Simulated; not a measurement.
CH$_{5}$B$_{2}$NS (`BNBC=S`). The species carries charge 0 and has multiplicity 1.

```xyz
10

B     1.5634    0.0478   -0.4498
N     0.7387   -0.3846    0.6146
B    -0.6832   -0.3693    0.6517
C    -1.5248    0.2801   -0.4857
S    -2.1578    1.7157   -0.1001
H     2.7513   -0.0369   -0.3468
H     1.0482    0.4821   -1.4366
H     1.1994   -0.7537    1.4346
H    -1.2507   -0.8347    1.5967
H    -1.6844   -0.1465   -1.4786
```

Task: What are the harmonic wavenumbers in cm⁻¹ at PBE0-D4/def2-TZVP (finite differences of forces, unscaled)? (An estimate is asked.)

Result: Computed: 60, 130, 212, 276, 337, 463, 720, 833, 913, 925, 949, 1001, 1029, 1086, 1163, 1241, 1302, 1371, 1460, 2587, 2621, 2676, 3092, 3597.

Task: Is this a minimum?

Result: Yes, all 24 modes are real.

Task: Give the ideal-gas thermochemistry at 298.15 K and 1 bar (rigid rotor, harmonic oscillator; point group C1, symmetry number 1).

Result: Zero-point energy 179.7 kJ/mol; H(298) − E = 199.1 kJ/mol; entropy 334.3 J/(mol·K), of which translation 164.2, rotation 110.6, vibration 59.4; G(298) − E = 99.4 kJ/mol. Modes under 100 cm⁻¹ are hindered rotations or soft bends, so the harmonic entropy is rough.

Task: And at 400, 500, 600, 800 and 1000 K?

Result: 
```csv
T (K),H − E (kJ/mol),S (J/mol/K),G − E (kJ/mol)
400,209.9,365.4,63.7
500,222.4,393.3,25.8
600,236.5,418.9,-14.8
800,268.2,464.4,-103.3
1000,303.4,503.6,-200.2
```

Task: Rotational constants (cm⁻¹)?

Result: 0.3523, 0.06914, 0.06402.

Wall times of runs on this molecule (10 atoms): PBE0-D4/def2-TZVP relaxation, 48 s; PBE0-D4/def2-TZVP vibrational analysis, 2.9 min. They ran on 2 threads of Arm Neoverse V2. The hosts were shared, and the program was a development build.
